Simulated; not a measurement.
Computed order of ionisation of bohrium. At each step one electron was removed from each of the four highest sub-shells of the ion before, moves of one valence electron (up to charge 6) and the configuration listed by NIST were tried, and the lowest configuration was kept. Method: Dirac Kohn-Sham, PBE, spin-unpolarised, spherical densities, finite nucleus; Fermi nuclear charge, rms radius of each element as measured or else 0.836 A^(1/3) + 0.57 fm; computed with a radial shooting solver on a logarithmic mesh with Libxc functionals. Sub-shells are occupied by j as written (lower j first in brackets).

| species | lowest configuration found | NIST configuration | margin to the next tried (eV) | IE (eV) | NIST IE (eV) | kind |
|---|---|---|---|---|---|---|
| Bh28+ | [Xe] 4f14 5d10 5f(5/2: 1, 7/2: 0) | - | 6.184 | 719.85 | - |  |
| Bh29+ | [Xe] 4f14 5d10 | same | 178.01 | 934.45 | 934 | theory |
| Bh30+ | [Xe] 4f14 5d(3/2: 4, 5/2: 5) | same | 28.478 | 972.46 | 969 | theory |
| Bh31+ | [Xe] 4f14 5d(3/2: 4, 5/2: 4) | same | 28.983 | 1010.8 | 1008 | theory |
| Bh32+ | [Xe] 4f14 5d(3/2: 4, 5/2: 3) | same | 29.493 | 1049.5 | 1049 | theory |
| Bh33+ | [Xe] 4f14 5d(3/2: 4, 5/2: 2) | same | 30.008 | 1088.6 | 1088 | theory |
| Bh34+ | [Xe] 4f14 5d(3/2: 4, 5/2: 1) | same | 30.528 | 1128.0 | 1126 | theory |
| Bh35+ | [Xe] 4f14 5d(3/2: 4, 5/2: 0) | same | 31.053 | 1199.3 | 1197 | theory |
| Bh36+ | [Xe] 4f14 5d(3/2: 3, 5/2: 0) | same | 149.41 | 1240.4 | 1237 | theory |
| Bh37+ | [Xe] 4f14 5d(3/2: 2, 5/2: 0) | same | 149.90 | 1281.8 | 1280 | theory |
| Bh38+ | [Xe] 4f14 5d(3/2: 1, 5/2: 0) | same | 150.36 | 1323.6 | 1320 | theory |
| Bh39+ | [Xe] 4f14 | - | 150.80 | 1516.8 | - |  |

Reference values: NIST Atomic Spectra Database (exp. = measured, semi-emp. = semi-empirical, theory = theoretical value adopted there). Spin polarisation and multiplet splitting are left out, so open shells lie too high by an amount that depends on their filling.

Beside tabulated values, note that spin-unpolarised runs miss the spin-polarisation part of the exchange energy of open shells.

Timing: 13 timed runs behind this took 0.11 to 0.15 s of wall time each (median 0.12 s), on one thread (processor not recorded).
